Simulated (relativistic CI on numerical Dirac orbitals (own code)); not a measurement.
**Inner-shell lines of Pt⁴⁵⁺**

Computed by Dirac-Coulomb-Breit CI, orbitals from a KLI potential per configuration, model QED, valence Slater integrals scaled by 0.85 (own radial code, finite nucleus).

CI space (outside the closed core [Ne] 3s2 3d10): 3p⁶4s²4p³, 3p⁵4s²4p³4d, 3p⁵4s²4p³5s, 3p⁵4s²4p³5d, 3p⁶4s4p⁴, 3p⁵4s4p⁴5s. Levels of other configurations are missing.

The table holds the strongest lines. The upper levels have an inner-shell vacancy. Auger decay, open to those above the ionisation limit, is not computed, and radiative decays to configurations outside the model are missing too. Absolute energies can be off by a few tenths of a per cent, and at this charge the scaling can make term splittings too narrow, so close lines can change order. LS names give the leading component, which can be well under half, for lower levels too. Brackets number the levels in order of energy.

| λ (Å) | Upper | Lower | A (s⁻¹) | gA (s⁻¹) |
| --- | --- | --- | --- | --- |
| 4.68746 | 3p⁵4s²4p³4d ²D5/2 [83] | 3p⁶4s²4p³ ²D°5/2 [3] | 2.84e+13 | 1.70e+14 |
| 4.6874 | 3p⁵4s²4p³4d ²D5/2 [28] | 3p⁶4s²4p³ ²P°3/2 [1] | 4.09e+13 | 2.45e+14 |
| 4.68434 | 3p⁵4s²4p³4d ²P3/2 [75] | 3p⁶4s²4p³ ⁴S°3/2 [2] | 3.80e+13 | 1.52e+14 |
| 4.68034 | 3p⁵4s²4p³4d ²D3/2 [30] | 3p⁶4s²4p³ ²P°3/2 [1] | 3.44e+13 | 1.38e+14 |
| 4.68004 | 3p⁵4s²4p³4d ⁴P5/2 [81] | 3p⁶4s²4p³ ⁴S°3/2 [2] | 9.57e+13 | 5.74e+14 |
| 4.68001 | 3p⁵4s²4p³4d ²F7/2 [88] | 3p⁶4s²4p³ ²D°5/2 [3] | 1.17e+14 | 9.36e+14 |
| 4.67649 | 3p⁵4s²4p³4d ²D5/2 [32] | 3p⁶4s²4p³ ²P°3/2 [1] | 7.88e+13 | 4.73e+14 |
| 4.67605 | 3p⁵4s²4p³4d ²P1/2 [33] | 3p⁶4s²4p³ ²P°3/2 [1] | 7.33e+13 | 1.47e+14 |
| 4.67536 | 3p⁵4s²4p³4d ²D5/2 [135] | 3p⁶4s²4p³ ²P°3/2 [8] | 1.16e+14 | 6.94e+14 |
| 4.67389 | 3p⁵4s²4p³4d ²D3/2 [100] | 3p⁶4s²4p³ ²P°1/2 [4] | 8.66e+13 | 3.46e+14 |
| 4.66984 | 3p⁵4s²4p³4d ²D5/2 [93] | 3p⁶4s²4p³ ²D°5/2 [3] | 5.20e+13 | 3.12e+14 |
| 4.66867 | 3p⁵4s²4p³4d ²P3/2 [140] | 3p⁶4s²4p³ ²P°3/2 [8] | 1.11e+14 | 4.45e+14 |
| 4.66529 | 3p⁵4s²4p³4d ²D3/2 [35] | 3p⁶4s²4p³ ²P°3/2 [1] | 7.69e+13 | 3.08e+14 |
| 4.66466 | 3p⁵4s²4p³4d ²P3/2 [92] | 3p⁶4s²4p³ ⁴S°3/2 [2] | 4.91e+13 | 1.96e+14 |
| 4.65526 | 3p⁵4s²4p³4d ²D3/2 [107] | 3p⁶4s²4p³ ²D°5/2 [3] | 3.54e+13 | 1.42e+14 |
| 4.10884 | 3p⁵4s²4p³4d ²D3/2 [170] | 3p⁶4s²4p³ ²P°1/2 [4] | 3.65e+13 | 1.46e+14 |
| 4.10692 | 3p⁵4s²4p³4d ⁴P3/2 [166] | 3p⁶4s²4p³ ⁴S°3/2 [2] | 4.98e+13 | 1.99e+14 |
| 4.10567 | 3p⁵4s²4p³4d ²F7/2 [169] | 3p⁶4s²4p³ ²D°5/2 [3] | 5.55e+13 | 4.44e+14 |
| 4.10564 | 3p⁵4s²4p³4d ²D5/2 [149] | 3p⁶4s²4p³ ²P°3/2 [1] | 5.49e+13 | 3.29e+14 |
| 4.10503 | 3p⁵4s²4p³4d ²F5/2 [167] | 3p⁶4s²4p³ ⁴S°3/2 [2] | 2.22e+13 | 1.33e+14 |
| 4.09416 | 3p⁵4s²4p³4d ²D5/2 [171] | 3p⁶4s²4p³ ²D°5/2 [3] | 2.72e+13 | 1.63e+14 |
| 4.09292 | 3p⁵4s²4p³4d ²D5/2 [208] | 3p⁶4s²4p³ ²P°3/2 [8] | 4.99e+13 | 2.99e+14 |
| 3.54496 | 3p⁵4s²4p³5d ²D5/2 [260] | 3p⁶4s²4p³ ²P°3/2 [1] | 5.09e+13 | 3.05e+14 |
| 3.54488 | 3p⁵4s²4p³5d ²P3/2 [261] | 3p⁶4s²4p³ ²P°3/2 [1] | 6.36e+13 | 2.54e+14 |
| 3.54365 | 3p⁵4s²4p³5d ²P1/2 [262] | 3p⁶4s²4p³ ²P°3/2 [1] | 6.92e+13 | 1.38e+14 |
| 3.54264 | 3p⁵4s²4p³5d ²F7/2 [343] | 3p⁶4s²4p³ ²D°5/2 [3] | 3.71e+13 | 2.97e+14 |
| 3.54251 | 3p⁵4s²4p³5d ²F5/2 [321] | 3p⁶4s²4p³ ⁴S°3/2 [2] | 4.46e+13 | 2.68e+14 |
| 3.5425 | 3p⁵4s²4p³5d ⁴P3/2 [322] | 3p⁶4s²4p³ ⁴S°3/2 [2] | 3.30e+13 | 1.32e+14 |
| 3.54176 | 3p⁵4s²4p³5d ²D5/2 [346] | 3p⁶4s²4p³ ²D°5/2 [3] | 4.70e+13 | 2.82e+14 |
| 3.54145 | 3p⁵4s²4p³5d ²P3/2 [350] | 3p⁶4s²4p³ ²D°5/2 [3] | 3.94e+13 | 1.58e+14 |
| 3.54104 | 3p⁵4s²4p³5d ²D3/2 [358] | 3p⁶4s²4p³ ²P°1/2 [4] | 3.50e+13 | 1.40e+14 |
| 3.52753 | 3p⁵4s²4p³5d ²F7/2 [369] | 3p⁶4s²4p³ ²D°5/2 [3] | 1.66e+13 | 1.32e+14 |
| 3.19234 | 3p⁵4s²4p³5d ²D5/2 [483] | 3p⁶4s²4p³ ²D°5/2 [3] | 2.27e+13 | 1.36e+14 |
| 3.19127 | 3p⁵4s²4p³5d ⁴G5/2 [480] | 3p⁶4s²4p³ ⁴S°3/2 [2] | 2.34e+13 | 1.40e+14 |
| 3.18986 | 3p⁵4s²4p³5d ²D5/2 [449] | 3p⁶4s²4p³ ²P°3/2 [1] | 3.24e+13 | 1.94e+14 |

Timing: the calculation behind this needed 0.72 s of wall time on one thread (processor not recorded).
